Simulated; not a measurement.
Consider the homolysis of the O–Si bond: `FCO[SiH3]` → `[O]CF`• + `[SiH3]`•.

Program: an electronic-structure code. Geometries: PBE0-D4/def2-TZVP. ΔE: electronic, gas phase. CCSD(T)/CBS is the MP2 limit (def2-TZVPP, def2-QZVPP) plus CCSD(T) − MP2 in def2-TZVPP, frozen cores. This one scheme is used for every species. Functionals use def2-TZVPP. Open shells (•) are unrestricted, without spin–orbit coupling. One conformer a species, not always the lowest.

| level | ΔE (eV) |
| --- | --- |
| revPBE-D4 | 4.32 |
| r2SCAN0 | 4.49 |

Problem. What does CCSD(T)/CBS give? (Estimate.)

Solution. The program gave: +5.01 eV. The listed levels differ from it by -0.69, -0.52 eV.

Largest T1 diagnostic among the species: 0.021.

The D4 term adds +0.11 eV with B3LYP and +0.06 eV with PBE0; it sums over pairs of atoms, weighted by their polarisabilities, and B3LYP, whose exchange is more repulsive, gets the larger term. In def2-TZVPP, CCSD(T) changes the Hartree–Fock value by +1.16 eV (the triples alone add +0.07 eV) and MP2 changes it by +1.57 eV; breaking electron pairs costs correlation energy, which Hartree–Fock lacks. Leaving LDA and LC-ωPBE aside and taking each functional with its dispersion term where it has one, the values, not all of them listed here, spread over 0.55 eV, from revPBE-D4 to ωB97M-V. LDA lies +0.66 eV from PBE without D4, its usual overbinding.

B3LYP here is the variant with VWN-RPA as its local correlation; programs differ in this.

CCSD(T)/CBS has its own doubt, a few kJ/mol and more with outer-core shells, so smaller differences from it don't rank the levels.

Wall times of runs on species here (4 to 9 atoms): PBE0-D4/def2-TZVPP single point (3 runs), 0.6 to 3.3 s each; PBE-D4/def2-TZVPP single point (3 runs), 0.6 to 2.9 s each; PBE0-D4/def2-TZVP relaxation (3 runs), 2 to 45 s each; PBE0-D4/def2-TZVP vibrational analysis (3 runs), 19 s to 2 min each. They ran on 2 threads of AMD EPYC 7R13 or Arm Neoverse V1 (where recorded). Some hosts were shared, and the program was a development build.
